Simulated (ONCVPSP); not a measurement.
Transferability test, ONCV potential for Ac

ONCVPSP 4.0.1 input, shortened (lines: element, Z, core and valence counts, functional; n l f; lmax; l rc ep ncon nbas qcut; lloc lpopt rc5 dvloc0; l nproj debl; icmod fcfact rcfact), PBE, scalar-relativistic:

```
  Ac 89.00   13    4        4      upf
    1    0    2.00
    2    0    2.00
    2    1    6.00
    3    0    2.00
    3    1    6.00
    3    2   10.00
    4    0    2.00
    4    1    6.00
    4    2   10.00
    4    3   14.00
    5    0    2.00
    5    1    6.00
    5    2   10.00
    6    0    2.00
    6    1    6.00
    6    2    1.00
    7    0    2.00
    3
    0    2.80    0.00    5    8    4.50
    1    2.70    0.00    4    8    4.80
    2    4.00    0.00    4    9    4.20
    3    4.00    0.34    4    8    2.80
    4    5    1.85   -1.00
    0    2    0.90
    1    2    3.40
    2    2    1.70
    3    1    1.60
    3    2.50    1.40
```

In the f channel the program set the typed energies aside and used 0.001 Ha.

Energies are relative to the spin-unpolarised reference configuration 6s2 6p6 6d1 7s2; without spin polarisation the order of configurations can differ from experiment. Not all tests gave a result: 1 of 4 tests not solved or not reliable.

```tsv
valence configuration	charge	ΔE all-electron (eV)	error AE − PS (meV)
6s2 6p6 6d1 7s1	+1	6.260	-2.8
6s2 6p6 6d1 7s0	+2	17.509	-10
6s2 6p6 6d1 7s1 7p1	0	2.840	+4.2
```

Note: no bound ghost flagged; GHOST(+) flagged for s at 22.2 eV, f at 33.6 eV, p at 118.9 eV.

The ONCVPSP run behind this took 6.2 s of wall time on one thread (processor not recorded).
